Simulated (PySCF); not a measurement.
Molfile (atoms numbered from 1):
```
C4H6ClNSi
     RDKit          3D

 13 12  0  0  0  0  0  0  0  0999 V2000
    0.1357   -1.9249    0.3515 C   0  0  0  0  0  0  0  0  0  0  0  0
   -0.4734   -0.8219   -0.0823 C   0  0  0  0  0  0  0  0  0  0  0  0
   -1.8206   -0.5732    0.2774 C   0  0  0  0  0  0  0  0  0  0  0  0
   -2.9126   -0.3569    0.5521 N   0  0  0  0  0  0  0  0  0  0  0  0
    0.1744    0.2376   -0.9156 C   0  0  0  0  0  0  0  0  0  0  0  0
    0.6965    1.7383    0.1587 Si  0  0  0  0  0  4  0  0  0  0  0  0
    1.9770    1.0685    1.5592 Cl  0  0  0  0  0  0  0  0  0  0  0  0
   -0.3701   -2.6452    0.9717 H   0  0  0  0  0  0  0  0  0  0  0  0
    1.1603   -2.1331    0.0938 H   0  0  0  0  0  0  0  0  0  0  0  0
    1.0471   -0.1838   -1.4169 H   0  0  0  0  0  0  0  0  0  0  0  0
   -0.5205    0.5784   -1.6837 H   0  0  0  0  0  0  0  0  0  0  0  0
    1.3747    2.7059   -0.6981 H   0  0  0  0  0  0  0  0  0  0  0  0
   -0.4730    2.3108    0.8144 H   0  0  0  0  0  0  0  0  0  0  0  0
  1  2  2  0
  2  3  1  0
  3  4  3  0
  2  5  1  0
  5  6  1  0
  6  7  1  0
  1  8  1  0
  1  9  1  0
  5 10  1  0
  5 11  1  0
  6 12  1  0
  6 13  1  0
M  END
```

One conformer, non-relativistic, averaged over atoms made equivalent by symmetry, fast rotation or ring inversion, no solvent model. Geometry from GFN2-xTB; shieldings: GIAO PBE0/pcSseg-1; PySCF 2.14.0 with density-fitted response routines.

Scale: ¹³C (186.93 ppm) and ¹H (31.72 ppm) and ²⁹Si (349.16 ppm) vs TMS; ¹⁵N (267.73 ppm) against NH3; ³⁵Cl (949.78 ppm) against HCl (reference shieldings calculated alike).

| atoms | nucleus | count | δ (ppm) |
| --- | --- | --- | --- |
| H12/H13 | ¹H | 2 | ? |
| H10/H11 | ¹H | 2 | 2.02 |
| N4 | ¹⁵N | 1 | 316.4 |
| C3 | ¹³C | 1 | ? |
| C5 | ¹³C | 1 | 30.0 |
| C1 | ¹³C | 1 | 139.8 |
| Si6 | ²⁹Si | 1 | -18.8 |
| H9 | ¹H | 1 | ? |
| H8 | ¹H | 1 | 6.25 |
| C2 | ¹³C | 1 | 123.6 |
| Cl7 | ³⁵Cl | 1 | -68 |

**Question.** Fill in the missing shifts.

**Answer.** 
- C3: 123.6 ppm, nitrile carbon; C≡N carbons fall here, among the sp2 signals but without a proton
- H9: 6.04 ppm, hydrogen on a terminal =CH2 carbon; olefinic region
- H12/H13: 5.15 ppm, hydrogen on a silicon bonded to C, Cl

Shifts are as computed. Against solution values, carbons near 30 ppm lie about +3 ppm off and those near 130 ppm about +5 ppm. Of 1211 compounds with measured shifts, 218 miss one by over three times the rms of a fit or turn the order of signals round; such compounds aren't used in these exercises. Experimental scales use liquid or dissolved standards, which lie at an offset from isolated NH3 (liquid NH3: subtract about 20 ppm). Unscaled 15N shifts of sp2 nitrogen come out 20 to 40 ppm too high even then.

Run time: the PBE0/pcSseg-1 NMR shielding run behind this (13 atoms in its input) took 21 s of wall time on one thread of Arm Neoverse V2, with a peak memory of 0.74 GiB. The host was shared with other jobs.
